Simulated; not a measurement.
Correlation energies from several functionals, in hartree. Species: In2+ [Kr] 4d10 5s1; Rf4+ [Rn] 5f14. All-electron calculation, non-relativistic Kohn-Sham, PBE, spin-polarised, spherical densities, point nucleus. Program: a radial shooting solver on a logarithmic mesh with Libxc functionals. Every spin shell is full or empty, so the densities are truly spherical. Functionals are evaluated on that one density, not self-consistently.

[
 {"functional": "PW92", "In2+": "-4.5663", "Rf4+": "-11.044"},
 {"functional": "VWN5", "In2+": "-4.5866", "Rf4+": "-11.087"},
 {"functional": "Wigner", "In2+": "-2.5110", "Rf4+": "-5.4703"},
 {"functional": "PBEsol", "In2+": "-2.8732", "Rf4+": "-7.3985"},
 {"functional": "P86", "In2+": "-2.8740", "Rf4+": "-7.4388"},
 {"functional": "PW91", "In2+": "-2.7466", "Rf4+": "-7.1181"},
 {"functional": "AM05", "In2+": "-4.2552", "Rf4+": "-10.471"},
 {"functional": "OP (B88)", "In2+": "-2.3509", "Rf4+": "-5.5863"},
 {"functional": "SCAN", "In2+": "-2.5305", "Rf4+": "-6.7086"},
 {"functional": "r2SCAN", "In2+": "-2.5444", "Rf4+": "-6.7079"},
 {"functional": "B95", "In2+": "-3.0993", "Rf4+": "-8.3555"}
]

Cost: of two timed runs behind this, the shorter took 0.21 s of wall time and the longer 0.33 s, on one thread (processor not recorded).
